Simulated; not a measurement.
`C[CH](C)[Al]([NH2])[NH2]` at its PBE0-D4/def2-TZVP geometry, where that method's forces vanish. The species carries charge 0 and has multiplicity 1.

```xyz
17

C    -0.4783   -1.7022   -0.7935
C    -0.4166   -0.1742   -0.7771
C    -1.8046    0.4264   -0.5574
Al    0.9132    0.5133    0.5011
N     0.5614    1.9519    1.4775
N     2.4805   -0.2932    0.7016
H    -0.8157   -2.1028    0.1682
H    -1.1809   -2.0662   -1.5537
H     0.4937   -2.1559   -1.0075
H    -0.0706    0.1495   -1.7700
H    -1.7963    1.5187   -0.6166
H    -2.5205    0.0666   -1.3070
H    -2.2097    0.1576    0.4237
H     1.1772    2.3832    2.1465
H    -0.3098    2.4546    1.4404
H     3.2193   -0.0055    1.3216
H     2.7577   -1.1219    0.2022
```

Q: What forces (eV/Å) does B3LYP-D4/def2-TZVPP give on these atoms? (An estimate is asked.)

A: the program gave:
```
C1  -0.002 -0.242 -0.018
C2   0.178  0.119 -0.077
C3  -0.218  0.103  0.021
Al4 -0.001  0.001 -0.013
N5  -0.014  0.010  0.001
N6   0.007 -0.012 -0.004
H7   0.016  0.012 -0.047
H8   0.034  0.003  0.035
H9  -0.052  0.015  0.010
H10 -0.024 -0.021  0.050
H11 -0.011 -0.055  0.005
H12  0.022  0.024  0.037
H13  0.013  0.018 -0.049
H14 -0.008  0.023  0.015
H15  0.005  0.024  0.021
H16  0.027 -0.015  0.002
H17  0.028 -0.008  0.010
```

B3LYP here is the variant with VWN-RPA as its local correlation; programs differ in this.

Wall times of runs on this molecule (17 atoms): PBE0-D4/def2-TZVPP single point, 7.5 s; B3LYP-D4/def2-TZVPP single point, 13 s; PBE0-D4/def2-TZVP relaxation, 2.1 min. They ran on 4 threads of Arm Neoverse V1. The hosts were shared with other jobs. The program was a development build.
